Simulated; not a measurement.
Geometry optimisation, DFT PBE, scalar-relativistic, plane waves, PAW.

The input (input.yaml):

```yaml
crystal:
  lattice:
    - [7.67918, 0.0, 0.0]
    - [0.0, 15.358359, 0.0]
    - [0.0, 0.0, 20.219735]
  atoms:
    - { symbol: H, position: [0.409392, 0.0, 0.0494566] }
    - { symbol: H, position: [0.090608, 0.0, 0.0494566] }
    - { symbol: H, position: [0.909392, 0.0, 0.0494566] }
    - { symbol: H, position: [0.590608, 0.0, 0.0494566] }
    - { symbol: H, position: [0.409392, 0.25, 0.0494566] }
    - { symbol: H, position: [0.090608, 0.25, 0.0494566] }
    - { symbol: H, position: [0.909392, 0.25, 0.0494566] }
    - { symbol: H, position: [0.590608, 0.25, 0.0494566] }
    - { symbol: H, position: [0.409392, 0.5, 0.0494566] }
    - { symbol: H, position: [0.090608, 0.5, 0.0494566] }
    - { symbol: H, position: [0.909392, 0.5, 0.0494566] }
    - { symbol: H, position: [0.590608, 0.5, 0.0494566] }
    - { symbol: H, position: [0.409392, 0.75, 0.0494566] }
    - { symbol: H, position: [0.090608, 0.75, 0.0494566] }
    - { symbol: H, position: [0.909392, 0.75, 0.0494566] }
    - { symbol: H, position: [0.590608, 0.75, 0.0494566] }
    - { symbol: Si, position: [0.25, 0.0, 0.0922613] }
    - { symbol: Si, position: [0.75, 0.0, 0.0922613] }
    - { symbol: Si, position: [0.25, 0.25, 0.0922613] }
    - { symbol: Si, position: [0.75, 0.25, 0.0922613] }
    - { symbol: Si, position: [0.25, 0.5, 0.0922613] }
    - { symbol: Si, position: [0.75, 0.5, 0.0922613] }
    - { symbol: Si, position: [0.25, 0.75, 0.0922613] }
    - { symbol: Si, position: [0.75, 0.75, 0.0922613] }
    - { symbol: Si, position: [0.25, 0.125, 0.1593987] }
    - { symbol: Si, position: [0.75, 0.125, 0.1593987] }
    - { symbol: Si, position: [0.25, 0.375, 0.1593987] }
    - { symbol: Si, position: [0.75, 0.375, 0.1593987] }
    - { symbol: Si, position: [0.25, 0.625, 0.1593987] }
    - { symbol: Si, position: [0.75, 0.625, 0.1593987] }
    - { symbol: Si, position: [0.25, 0.875, 0.1593987] }
    - { symbol: Si, position: [0.75, 0.875, 0.1593987] }
    - { symbol: Si, position: [0.0, 0.125, 0.2265361] }
    - { symbol: Si, position: [0.5, 0.125, 0.2265361] }
    - { symbol: Si, position: [0.0, 0.375, 0.2265361] }
    - { symbol: Si, position: [0.5, 0.375, 0.2265361] }
    - { symbol: Si, position: [0.0, 0.625, 0.2265361] }
    - { symbol: Si, position: [0.5, 0.625, 0.2265361] }
    - { symbol: Si, position: [0.0, 0.875, 0.2265361] }
    - { symbol: Si, position: [0.5, 0.875, 0.2265361] }
    - { symbol: Si, position: [0.0, 0.0, 0.2936735] }
    - { symbol: Si, position: [0.5, 0.0, 0.2936735] }
    - { symbol: Si, position: [0.0, 0.25, 0.2936735] }
    - { symbol: Si, position: [0.5, 0.25, 0.2936735] }
    - { symbol: Si, position: [0.0, 0.5, 0.2936735] }
    - { symbol: Si, position: [0.5, 0.5, 0.2936735] }
    - { symbol: Si, position: [0.0, 0.75, 0.2936735] }
    - { symbol: Si, position: [0.5, 0.75, 0.2936735] }
    - { symbol: Si, position: [0.25, 0.0484534, 0.3558652] }
    - { symbol: Si, position: [0.75, 0.0484534, 0.3558652] }
    - { symbol: Si, position: [0.25, 0.2015466, 0.3558652] }
    - { symbol: Si, position: [0.75, 0.2015466, 0.3558652] }
    - { symbol: Si, position: [0.25, 0.5484534, 0.3558652] }
    - { symbol: Si, position: [0.75, 0.5484534, 0.3558652] }
    - { symbol: Si, position: [0.25, 0.7015466, 0.3558652] }
    - { symbol: Si, position: [0.75, 0.7015466, 0.3558652] }
    - { symbol: Cl, position: [0.75, -0.0006211, 0.4559771] }
    - { symbol: Cl, position: [0.25, 0.2506211, 0.4559771] }
    - { symbol: Cl, position: [0.75, 0.2506211, 0.4559771] }
    - { symbol: Cl, position: [0.25, 0.4993789, 0.4559771] }
    - { symbol: Cl, position: [0.75, 0.4993789, 0.4559771] }
    - { symbol: Cl, position: [0.25, 0.7506211, 0.4559771] }
    - { symbol: Cl, position: [0.75, 0.7506211, 0.4559771] }
    - { symbol: In, position: [0.7464309, 0.8804328, 0.5400533] }
basis:
  ecutwfc: 420.0
kpoints:
  mp_grid: { grid: [1, 1, 1] }
hamiltonian:
  xc: pbe
  pseudopotentials: { kind: paw, paw: { folder: soft_1 } }
scf:
  occupations: { method: fermi_dirac, width: 0.05 }
  lower_state_search: "off"
relax:
  f_tol: 0.08
  max_steps: 25
  adjacent_minimum: "off"
  constraints:
    - { sites: [0, 1, 2, 3, 4, 5, 6, 7, 8, 9, 10, 11, 12, 13, 14, 15, 16, 17, 18, 19, 20, 21, 22, 23] }
```

Command:

```bash
$ dft run input.yaml --threads 4 --pin off --max-ram 10240MiB --backend cpu --events-out ev --progress --plain --runs-dir out
```

**Question.** Where does it end, and by what steps?

**Answer.** The forces met the threshold. The threshold is loose, so the end isn't yet a minimum. The force dipped under the threshold on the way, but the program's further checks kept it going. Limits of this set-up: coarse k mesh, thin slab, slab without dipole correction. After 23 steps the energy has fallen by 2.815 eV; In64 moved furthest, 3.59 Å. Parted: Cl57–In64 (2.50 → 3.17 Å), Cl63–In64 (2.62 → 4.73 Å). Joined: Si49–In64 (5.92 → 2.91 Å).

```tsv
step	energy less start (eV)	largest force component (eV/Å)	accepted
0	0.0000	1.705	yes
1	-1.5817	0.507	yes
2	-1.6998	0.196	yes
3	-1.7172	0.112	yes
4	-1.7241	0.056	yes
5	-1.7379	0.090	yes
6	-1.7623	0.133	yes
7	-1.7964	0.175	yes
8	-1.8396	0.213	yes
9	-1.8905	0.242	yes
10	-1.9483	0.237	yes
11	-2.0080	0.260	yes
12	-2.0719	0.276	yes
13	-2.1415	0.295	yes
14	-2.2189	0.317	yes
15	-2.3020	0.337	yes
16	-2.3919	0.342	yes
17	-2.4790	0.322	yes
18	-2.5669	0.275	yes
19	-2.6403	0.223	yes
20	-2.7037	0.175	yes
21	-2.7540	0.142	yes
22	-2.7917	0.103	yes
23	-2.8149	0.064	yes
```

```xyz
64
Lattice="7.6792 0.0000 0.0000 0.0000 15.3584 0.0000 0.0000 0.0000 20.2197" Properties=species:S:1:pos:R:3
H 3.144 0.000 1.000
H 0.696 0.000 1.000
H 6.983 0.000 1.000
H 4.535 0.000 1.000
H 3.144 3.840 1.000
H 0.696 3.840 1.000
H 6.983 3.840 1.000
H 4.535 3.840 1.000
H 3.144 7.679 1.000
H 0.696 7.679 1.000
H 6.983 7.679 1.000
H 4.535 7.679 1.000
H 3.144 11.519 1.000
H 0.696 11.519 1.000
H 6.983 11.519 1.000
H 4.535 11.519 1.000
Si 1.920 0.000 1.865
Si 5.759 0.000 1.865
Si 1.920 3.840 1.865
Si 5.759 3.840 1.865
Si 1.920 7.679 1.865
Si 5.759 7.679 1.865
Si 1.920 11.519 1.865
Si 5.759 11.519 1.865
Si 1.914 1.918 3.157
Si 5.770 1.923 3.150
Si 1.925 5.756 3.270
Si 5.766 5.755 3.276
Si 1.909 9.598 3.146
Si 5.749 9.597 3.147
Si 1.923 13.435 3.259
Si 5.770 13.441 3.260
Si -0.004 1.890 4.461
Si 3.851 1.922 4.419
Si 0.012 5.731 4.663
Si 3.842 5.738 4.660
Si -0.009 9.583 4.437
Si 3.829 9.585 4.434
Si 0.008 13.451 4.645
Si 3.849 13.450 4.624
Si 0.096 0.072 5.940
Si 3.811 0.099 5.855
Si 0.028 3.715 5.921
Si 3.843 3.722 5.911
Si 0.012 7.752 5.906
Si 3.842 7.756 5.903
Si 0.001 11.434 5.875
Si 3.855 11.439 5.867
Si 1.978 0.600 7.245
Si 5.769 0.678 6.999
Si 1.942 3.011 7.106
Si 5.774 3.106 7.081
Si 1.928 8.401 7.105
Si 5.766 8.373 7.089
Si 1.931 10.832 7.047
Si 5.765 10.797 7.070
Cl 5.583 -0.020 9.034
Cl 1.943 3.803 9.051
Cl 5.773 3.716 9.074
Cl 1.912 7.775 9.084
Cl 5.752 7.694 9.052
Cl 1.918 11.640 9.001
Cl 5.748 11.466 9.048
In 2.566 14.864 9.872
```

Time of the run: 2.1 min on 4 threads of AMD EPYC 7B13 (Zen 3), with other jobs on the host, peak memory 1.9 GiB.
